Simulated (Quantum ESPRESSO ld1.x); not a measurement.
The numbers below are computed, except where a source is named.
Ra74+, 14 electrons, occupied as [Ne] 3s2 3p2 (the NIST ground configuration).

Level of theory: Dirac Kohn-Sham, LDA (Slater exchange, Perdew-Zunger correlation), spin-unpolarised, spherical densities, point nucleus; open shells fill j = l - 1/2 first (ld1.x of Quantum ESPRESSO 7.5).

Energy parts (eV):
total: -488145
kinetic: 617122
electron-nucleus: -1138716
Hartree: 38539
exchange-correlation: -5091

Orbitals (lengths in bohr, moments of r in powers of bohr; r(max) is where P^2 peaks):
| orbital | occ. | eigenvalue (eV) | <r^4> | r(max) |
|---|---|---|---|---|
| 1s1/2 | 2 | -110787 | 2.467e-07 | 0.0088 |
| 2s1/2 | 2 | -25627.7 | 0.00003249 | 0.051 |
| 2p1/2 | 2 | -25008.9 | 0.00001868 | 0.038 |
| 2p3/2 | 4 | -21861.1 | 0.00003236 | 0.045 |
| 3s1/2 | 2 | -10361.0 | 0.0008898 | 0.139 |
| 3p1/2 | 2 | -10137.3 | 0.0007284 | 0.129 |
| 3p3/2 | 0 | -9281.96 | 0.001040 | 0.143 |
| 3d3/2 | 0 | -9007.99 | 0.0005917 | 0.108 |
| 3d5/2 | 0 | -8815.64 | 0.0006571 | 0.112 |
| 4s1/2 | 0 | -5516.42 | 0.009858 | 0.277 |

The highest occupied level is 3p1/2 at -10137.3 eV. The density falls to 0.001 e/bohr^3 at r = 0.45 bohr. Summed over all electrons, <r^2> = 0.1239 bohr^2, which gives a Langevin (diamagnetic) susceptibility term of -0.0981 x 10^-6 cm^3/mol. For comparison, the ionisation energy in NIST's Atomic Spectra Database is 10190 eV (theoretical). In exact Kohn-Sham theory the highest level is minus the ionisation energy, but local and semilocal functionals leave it too shallow, through self-interaction and a potential that decays too fast; potentials with the right tail come closer.

Beside tabulated values, note that spin-unpolarised runs miss the spin-polarisation part of the exchange energy of open shells.

Time and hardware: the run behind this took 0.58 s of wall time on one thread (processor not recorded).
